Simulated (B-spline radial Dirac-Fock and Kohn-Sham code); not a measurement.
## Elastic scattering of 2 keV electrons by the Es atom

These are calculated numbers from a radial atomic solver; the model is relativistic (Dirac) partial waves in the static field of the Dirac-Fock atom with Furness-McCarthy exchange, without polarisation or absorption potentials.

```tsv
θ (°)	dσ/dΩ (a₀²/sr)	Sherman function
0	345	0.000
1	311	0.000
2	234	0.000
3	158	0.000
5	69.4	-0.001
7	33.7	-0.001
10	13.1	-0.003
15	3.90	-0.002
20	1.84	0.009
25	1.06	0.026
30	0.676	0.033
40	0.307	-0.029
50	0.165	-0.129
60	0.127	-0.022
70	0.112	0.172
80	0.0710	0.287
90	0.0235	0.101
100	0.0300	-0.495
110	0.0951	-0.166
120	0.136	-0.023
130	0.0844	0.082
140	0.00640	0.294
150	0.0639	-0.231
160	0.332	-0.081
170	0.671	-0.032
180	0.826	0.000
```

The total elastic cross section is 8.98 a₀², the first transport cross section 1.53 a₀² and the second, weighted with (3/2) sin²θ, 1.50 a₀². The mean deflection is ⟨1 − cos θ⟩ = 0.171, and 7.2 % of the collisions scatter beyond 90°.

On this grid of angles the cross section has minima near 90°, 140°.

Phase shifts modulo π (rad) for κ = −1 to −5: -1.474, -0.594, 0.588, -1.264, 0.328.
